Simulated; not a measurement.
`[CH3][Sn]([F])([F])[I]` + H–F → `[CH3][Sn]([F])([F])[F]` + HI at 700 K and 1 bar (ligand exchange at the Sn–I bond).

Isolated molecules relaxed with PBE0-D4/def2-TZVP; ΔE leaves out vibrations. CBS: MP2 limit from def2 TZ/QZ plus the TZ coupled-cluster correction, frozen cores. This one scheme is used for every species. Elements past krypton have def2 core potentials. For I, Sn outer-core shells are correlated without core-valence functions, which leaves a few kJ/mol of doubt a bond.

| species | CCSD(T)/CBS energy (Eh) | H − E (kJ/mol) | S (J/(mol·K)) |
| --- | --- | --- | --- |
| `[CH3][Sn]([F])([F])[I]` | -751.03849 | 182.6 | 510.6 |
| H–F | -100.39570 | 45.2 | 198.5 |
| `[CH3][Sn]([F])([F])[F]` | -553.37465 | 183.7 | 472.3 |
| HI | -298.03592 | 34.6 | 231.7 |

H − E and S are ideal-gas, rigid-rotor, harmonic terms from PBE0-D4/def2-TZVP. 1 Eh = 2625.50 kJ/mol, R = 8.31446 J/(mol·K).

Task: By hand: ΔE, ΔH, ΔS and ΔG.

Result: ΔE = (-553.37465) + (-298.03592) − (-751.03849) − (-100.39570) = 0.02362 Eh = 62.0 kJ/mol. Δ(H − E) = 183.7 + 34.6 − 182.6 − 45.2 = -9.5, so ΔH = 52.5 kJ/mol. ΔS = 472.3 + 231.7 − 510.6 − 198.5 = -5.1 J/(mol·K). ΔG = 52.5 − 700 × (-5.1)/1000 = 56.1 kJ/mol.

Task: By hand: the equilibrium constant, and the temperature at which ΔG would vanish if ΔH and ΔS stayed fixed.

Result: log₁₀ K = −ΔG/(RT ln 10) = -4.2. ΔH and −TΔS have one sign here, so there is no such temperature.

The number of gas molecules stays the same, so ΔS is small and ΔH decides. A doubt of 5 kJ/mol in ΔE shifts log₁₀ K by 0.4 here. Modes under 60 cm⁻¹, often nearly free rotors, make the harmonic entropy too high. These are equilibria of isolated gas molecules and say nothing of rates. Largest T1 diagnostic: 0.014 (customary marks: 0.02 for closed shells, 0.045 for open ones).

ΔS is within the doubt of such terms, so its sign, and with it that verdict, could turn.

Wall-clock times of runs on species here (2 to 8 atoms): PBE0-D4/def2-TZVP relaxation (4 runs), 0.76 to 30 s each; PBE0-D4/def2-TZVP vibrational analysis (4 runs), 1.2 s to 2.1 min each. They ran on 2 to 4 threads of Arm Neoverse V2 (where recorded). Some hosts were shared, so the times are rough. The program was a development build.
